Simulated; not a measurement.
Reactions of CH₅NO₂Sn (`O=C[NH][SnH2][OH]`).

Calculated with an electronic-structure code (gas phase, PBE0-D4/def2-TZVP geometries, no zero-point term in ΔE). CCSD(T)/CBS adds triple-zeta CCSD(T) − MP2 to the extrapolated MP2 energy (def2 sets, frozen cores). This one scheme is used for every species. DFT in def2-TZVPP. def2 core potentials past Kr. For Sn outer-core shells are correlated without core-valence functions, which leaves a few kJ/mol of doubt a bond. One conformer a species, not always the lowest.

```tsv
reaction	ωB97X-V (kJ/mol)	PBE-D4 (kJ/mol)	B2PLYP (kJ/mol)
`O=C[NH][SnH2][OH]` + `OBO` → `O=CB(O)O` + `[NH2][SnH2][OH]`	80	84	78
`O=C[NH][SnH2][OH]` + `OC=S` → `O=COC=S` + `[NH2][SnH2][OH]`	69	74	66
`O=C[NH][SnH2][OH]` + CH₃OH → `O[CH2][SnH2][OH]` + `NC=O`	63	56	62
`O=C[NH][SnH2][OH]` + `CNC` → `C[N](C)[SnH2][OH]` + `NC=O`	38	33	36
```

Task: Give the CCSD(T)/CBS values in the same order. (Estimate.)

Result: the program gave: 74, 68, 67, 37 kJ/mol.

Largest T1 diagnostic: 0.018, for `O=COC=S`.

Wall-clock times of runs on species here: PBE0-D4/def2-TZVP vibrational analysis (7 runs), 7 to 98 s each. They ran on 2 to 4 threads of various AMD EPYC, Arm Neoverse and Intel Xeon processors (where recorded). Some shared hosts; development build.
